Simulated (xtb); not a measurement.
Br4Si, charge +1, doublet, at a GFN2-xTB geometry (a state made from the parent by changing its charge; the spin is typed, not shown lowest). Base run: GFN2-xTB (xtb).

xtb was given this input:
```
$ xtb mol.xyz --gfn 2 --chrg 1 --uhf 1 --json

# file mol.xyz
5

Br    -1.18518439    -1.48795623    -1.16312035
Si     0.00000000     0.00000000    -0.00000000
Br    -1.11591421     1.92799319     0.09540675
Br     1.96640642     0.32802890    -0.99858277
Br     0.33469218    -0.76806587     2.06629637
```

Variants of this job, named by their change:

| change | ΔE vs base (kcal/mol) | SCF cycles |
|---|---|---|
| base | 0.000 | 15 |
| charge = 1; multiplicity = 6 | 292.5 | 20 |
| charge = 3; multiplicity = 2 | 1078.8 | 19 |
| charge = 1; multiplicity = 4 | 139.2 | 20 |
| charge = 0; multiplicity = 1 | -350.4 | 13 |
| charge = 2; multiplicity = 1 | 474.3 | 19 |
| charge = 2; multiplicity = 3 | 475.4 | 17 |

All states are at the same geometry, so the differences are vertical. In GFN-xTB differences between charges lack an empirical shift and aren't ionisation energies, and spin states lack spin polarisation.
